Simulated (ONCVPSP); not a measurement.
PBE ONCV dataset for Os (Z = 76), fully relativistic all-electron reference.

ONCVPSP 4.0.1 input, shortened (lines: element, Z, core and valence counts, functional; n l f; lmax; l rc ep ncon nbas qcut; lloc lpopt rc5 dvloc0; l nproj debl; icmod fcfact rcfact), PBE, fully relativistic:

```
  Os 76.00   10    4        4      upf
    1    0    2.00
    2    0    2.00
    2    1    6.00
    3    0    2.00
    3    1    6.00
    3    2   10.00
    4    0    2.00
    4    1    6.00
    4    2   10.00
    4    3   14.00
    5    0    2.00
    5    1    6.00
    5    2    6.00
    6    0    1.50
    2
    0    1.70    0.00    4    6    6.90
    1    1.25    0.00    4    7    5.90
    2    2.00    0.00    4    9    6.30
    4    4    0.90    2.00
    0    2    1.30
    1    3    2.10
    2    2    3.90
    3    1.50    1.65
```

Open shells are filled in proportion to 2j + 1.

All-electron outer shells of the reference configuration (PBE, scalar-relativistic, ld1.x):

```csv
shell,level (eV),outermost node (bohr),outermost maximum (bohr)
5s,-95.43,0.51,0.91
4f,-55.85,–,0.40
5p,-54.73,0.55,1.03
5d,-10.07,0.60,1.36
6s,-9.55,1.20,2.45
```

Question: Does the generator finish with these settings?

Answer: No. ONCVPSP 4.0.1 stopped with "test_data: must have ncon+3 <= nbas <= ncon+5, l= 0": the input breaks a rule of the program on the basis size: nbas must lie between ncon + 3 and ncon + 5.

The ONCVPSP run behind this lasted 0.01 s of wall time on one thread (processor not recorded).
